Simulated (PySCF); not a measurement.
The dipole of `[SiH3]c1cnc(Cl)cn1` from its density and from atomic charges.

Coordinates (GFN2-xTB, Å) and charges (e) from the PBE0/pcSseg-1 density (PySCF):

```csv
atom,x,y,z,Mulliken,IAO,Hirshfeld,ESP-fitted
Si1,2.345,-0.143,0.347,+0.5519,+0.6155,+0.3185,+0.4165
C2,0.477,-0.043,0.048,-0.1695,-0.1715,-0.0354,+0.0836
C3,-0.148,-0.437,-1.132,+0.1350,-0.0191,+0.0236,+0.2604
N4,-1.455,-0.345,-1.308,-0.3596,-0.2451,-0.1470,-0.4296
C5,-2.162,0.142,-0.307,+0.0593,+0.0883,+0.0737,+0.1670
Cl6,-3.861,0.263,-0.538,-0.0534,-0.0018,-0.0207,-0.0858
C7,-1.567,0.542,0.887,+0.2154,-0.0411,+0.0085,+0.3132
N8,-0.263,0.445,1.046,-0.3797,-0.2387,-0.1323,-0.4942
H9,2.995,0.771,-0.595,-0.0756,-0.1144,-0.0724,-0.1109
H10,2.598,0.227,1.732,-0.0631,-0.0942,-0.0623,-0.0745
H11,2.762,-1.517,0.056,-0.0814,-0.1164,-0.0733,-0.1166
H12,0.413,-0.841,-1.964,+0.1060,+0.1642,+0.0605,+0.0418
H13,-2.140,0.939,1.713,+0.1148,+0.1744,+0.0582,+0.0292
```

**Question.** Compute μ = Σ q r for each scheme (1 e·Å = 4.803 D) and compare with the dipole of the full density.

**Answer.** The full density gives (1.45, -0.05, 0.33) D, 1.49 D in size; dipole vectors point from the negative to the positive end.

```csv
scheme,μx,μy,μz,size (D),share of the full size (%),angle to the full dipole (°)
Mulliken,3.55,0.02,1.08,3.71,249,5
IAO,2.16,-0.05,0.53,2.22,149,1
Hirshfeld,0.97,-0.04,0.21,0.99,66,1
ESP-fitted,1.53,-0.05,0.34,1.57,105,1
```

**Question.** Which set comes closest?

**Answer.** Length of the difference vector: ESP-fitted 0.08 D, Hirshfeld 0.50 D, IAO 0.73 D, Mulliken 2.23 D. Closest: ESP-fitted. The schemes that divide the density aren't constrained to reproduce the dipole.

**Question.** What is left for the Hirshfeld atoms' own dipoles?

**Answer.** The Hirshfeld atoms' densities add up to the full density, so μ = Σ q r + Σ (atomic dipoles). The atomic dipoles sum to (1.45, -0.05, 0.33) − (0.97, -0.04, 0.21) = (0.48, -0.01, 0.12) D, 0.50 D in size.

**Question.** With the origin at the mean of the coordinates, (0.000, 0.000, -0.001) Å, which are the largest single terms, by size, of the Hirshfeld dipole along the direction of the full one?

**Answer.** Si1 +3.62, N4 +1.20, H11 -0.97, H9 -0.96, H10 -0.87 D; all 13 atoms together +0.99 D. The single terms depend on the origin, their sum doesn't.

**Question.** Give the size of the full dipole in other units.

**Answer.** 1.49 D = 0.587 au = 0.311 e·Å = 4.98 × 10⁻³⁰ C·m.

Isolated species at its GFN2-xTB geometry, gas phase.

The PBE0/pcSseg-1 NMR shielding run behind this (13 atoms in its input) took 64 s (wall time) on one thread of Intel Xeon at 2.5 GHz, with a peak memory of 0.94 GiB. The host was shared, so the time is rough.
